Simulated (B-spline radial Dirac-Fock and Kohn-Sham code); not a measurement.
Elastic scattering of 158 keV positrons by the free francium atom

Calculated with a radial atomic solver, using relativistic (Dirac) partial waves in the static field of the Dirac-Fock atom, without polarisation or absorption potentials.

```csv
θ (°),dσ/dΩ (a₀²/sr),Sherman function
0,1880,0.000
1,153,0.000
2,27.5,0.000
3,8.51,0.000
5,1.71,0.000
7,0.553,0.001
10,0.161,0.001
15,0.0372,0.002
20,0.0129,0.003
25,0.00564,0.005
30,0.00283,0.007
40,0.000942,0.011
50,0.000403,0.015
60,0.000204,0.019
70,0.000116,0.023
80,7.20e-05,0.027
90,4.82e-05,0.029
100,3.43e-05,0.031
110,2.57e-05,0.031
120,2.02e-05,0.030
130,1.66e-05,0.028
140,1.42e-05,0.024
150,1.26e-05,0.019
160,1.15e-05,0.013
170,1.10e-05,0.007
180,1.08e-05,0.000
```

Q: What integrated cross sections go with this distribution?

A: The total elastic cross section is 0.770 a₀², the first transport cross section 0.00200 a₀² and the second, weighted with (3/2) sin²θ, 0.00509 a₀². The mean deflection is ⟨1 − cos θ⟩ = 0.00259, and 0.019 % of the collisions scatter beyond 90°.
